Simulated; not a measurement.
Two isomers of CH7BOSi: A = `BOC[SiH3]`, B = `OCB[SiH3]`.

Gas-phase electronic energies from the program, PBE0-D4/def2-TZVP geometries. CBS: MP2 limit from def2 TZ/QZ plus the TZ coupled-cluster correction, frozen cores. DFT in def2-TZVPP. Each species was taken in one conformer, which may not be the lowest.

A:

Z-matrix (Å, degrees):
```
C
O 1 1.424
Si 1 1.893 2 110.3
H 1 1.094 2 107.9 3 120.2
H 1 1.097 2 110.5 3 -122.4
B 2 1.340 1 122.3 3 113.9
H 3 1.484 1 110.2 2 58.9
H 3 1.486 1 109.3 2 -61.6
H 3 1.488 1 108.5 2 178.9
H 6 1.196 2 116.8 1 -179.0
H 6 1.203 2 120.2 1 1.1
```

B:

```xyz
11

O    -1.017   -2.250   -0.318
C    -0.167   -1.132   -0.449
B    -0.518    0.061    0.471
Si    0.577    1.754    0.429
H    -0.724   -2.936   -0.923
H    -0.148   -0.742   -1.486
H     0.892   -1.389   -0.250
H    -1.451   -0.013    1.218
H     1.716    1.708   -0.532
H     1.133    2.031    1.785
H    -0.293    2.906    0.055
```

Problem. Which is lower in electronic energy at CCSD(T)/CBS, and by how much? (Estimate.)

Solution. The calculation gave: A, by 147.9 kJ/mol.

Problem. Give E(B) − E(A) in kJ/mol with CCSD(T)/def2-TZVPP, HF/def2-TZVPP, CCSD/def2-TZVPP, PBE-D4, BLYP-D4, r2SCAN-D4, ωB97M-V. (An estimate is asked.)

Solution. The program gave: CCSD(T)/def2-TZVPP 150.0, HF/def2-TZVPP 154.6, CCSD/def2-TZVPP 148.9, PBE-D4 135.3, BLYP-D4 151.1, r2SCAN-D4 142.7, ωB97M-V 150.1. None reverses the order clearly.

Problem. Does the order hold for the free energy at 298.15 K (harmonic terms from PBE0-D4)? (Estimate.)

Solution. The program gave: Yes: G(B) − G(A) = +142.7 kJ/mol, for one conformer each.

Largest T1 diagnostic: 0.014.

At CCSD(T), def2-SVP lies +17.2 kJ/mol from the extrapolated value and def2-TZVPP +2.1 kJ/mol. Leaving LDA and LC-ωPBE aside and taking each functional with its dispersion term where it has one, the values, not all of them listed here, spread over 19.2 kJ/mol, from PBE-D4 to CAM-B3LYP-D4. LDA lies +4.4 kJ/mol from PBE without D4.

Wall-clock times of runs on species here (11 atoms): BLYP-D4/def2-TZVPP single point (2 runs), 2.8 to 3.4 s each; LC-wPBE/def2-TZVPP single point (2 runs), 3.5 to 3.8 s each; CCSD(T)/def2-SVP single point (2 runs), 4.2 to 4.8 s each; r2SCAN-D4/def2-TZVPP single point (2 runs), 6 to 6.5 s each; PBE0-D4/def2-TZVP relaxation (2 runs), 38 to 64 s each; CCSD(T)/def2-TZVPP single point (2 runs), 7.7 to 8.7 min each. They ran on 2 threads of Arm Neoverse V1. The hosts were shared, so the times are rough. The program was a development build.
